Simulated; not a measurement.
`BCBS` and `CCCBS` differ in one atom or group.

PBE0-D4/def2-TZVP geometries, multiplicity 1. Each molecule was computed in one conformer, which needn't be the lowest.

| property | `BCBS` |
| --- | --- |
| HOMO–LUMO gap (PBE0/def2-TZVPP) / eV | 6.31 |
| size of the dipole moment (ωB97M-V/def2-TZVPP) / D | 1.26 |
| HOMO energy (PBE/def2-TZVPP) / eV | -7.06 |
| LUMO energy (PBE/def2-TZVPP) / eV | -2.83 |
| HOMO–LUMO gap (B3LYP/def2-TZVPP) / eV | 5.87 |
| HOMO–LUMO gap (PBE/def2-TZVPP) / eV | 4.22 |

(1) What does the change do to each property? (Best estimate.)

Results:

(1) The calculation gave: 
```
                                          property  `CCCBS`  shift
              HOMO–LUMO gap (PBE0/def2-TZVPP) / eV     7.33   1.02
size of the dipole moment (ωB97M-V/def2-TZVPP) / D     1.42   0.16
                 HOMO energy (PBE/def2-TZVPP) / eV    -6.88   0.18
                 LUMO energy (PBE/def2-TZVPP) / eV    -1.67   1.16
             HOMO–LUMO gap (B3LYP/def2-TZVPP) / eV     6.89   1.02
               HOMO–LUMO gap (PBE/def2-TZVPP) / eV     5.20   0.98
```

With PBE0 the HOMO rises by 0.14 eV and the LUMO rises by 1.18 eV, so the gap widens by about 1.04 eV. PBE moves the HOMO by 0.18 eV and ωB97M-V by 0.13 eV. Dipoles are sizes alone; their direction can turn.

B3LYP here is the variant with VWN-RPA as its local correlation; programs differ in this.

Positive LUMOs are unbound, so they and the gaps depend on the basis.

Wall times of runs on species here (10 to 14 atoms): PBE0-D4/def2-TZVPP single point (2 runs), 3.6 to 9.6 s each on 2 to 4 threads; wB97M-V/def2-TZVPP single point (2 runs), 14 to 32 s each on 2 to 4 threads; PBE0-D4/def2-TZVP relaxation (2 runs), 2 to 5.3 min each on 2 to 4 threads; PBE0-D4/def2-TZVP vibrational analysis, 5.5 min on 2 threads. They ran on Arm Neoverse V1 or Intel Xeon at 2.5 GHz. The hosts were shared, and the program was a development build.
